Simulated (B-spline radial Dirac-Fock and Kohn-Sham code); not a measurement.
X-ray scattering factor of Fr²¹⁺

System: francium as Fr²¹⁺ in the configuration [Kr] 4d10 4f14 5s2 5p4.

Level of theory: Dirac-Fock orbitals of the configuration average with a finite nucleus; a B-spline atomic structure program. f₀ is the Fourier transform of the spherical electron density, S the Waller-Hartree incoherent function, and s = sin θ/λ.

| s (Å⁻¹) | f₀ | S |
| --- | --- | --- |
| 0 | 66.000 | 0.000 |
| 0.05 | 65.823 | 0.157 |
| 0.1 | 65.298 | 0.618 |
| 0.15 | 64.441 | 1.352 |
| 0.2 | 63.279 | 2.317 |
| 0.25 | 61.846 | 3.459 |
| 0.3 | 60.183 | 4.727 |
| 0.35 | 58.334 | 6.073 |
| 0.4 | 56.344 | 7.457 |
| 0.45 | 54.257 | 8.851 |
| 0.5 | 52.114 | 10.235 |
| 0.6 | 47.801 | 12.928 |
| 0.7 | 43.633 | 15.482 |
| 0.8 | 39.749 | 17.880 |
| 0.9 | 36.215 | 20.115 |
| 1 | 33.043 | 22.196 |
| 1.1 | 30.221 | 24.138 |
| 1.2 | 27.722 | 25.962 |
| 1.4 | 23.587 | 29.329 |
| 1.6 | 20.443 | 32.404 |
| 1.8 | 18.104 | 35.252 |
| 2 | 16.376 | 37.899 |
| 2.5 | 13.538 | 43.525 |
| 3 | 11.406 | 47.653 |
| 3.5 | 9.460 | 50.635 |
| 4 | 7.818 | 52.906 |
| 5 | 5.747 | 56.231 |
| 6 | 4.774 | 58.537 |

f₀ starts at the number of electrons, 66, and has fallen to half at s ≈ 1.00 Å⁻¹. The sum of ⟨r²⟩ over the electrons is 9.631 bohr².

Values without a named source are computed, but for edge energies of neutral atoms, which are taken from tables.
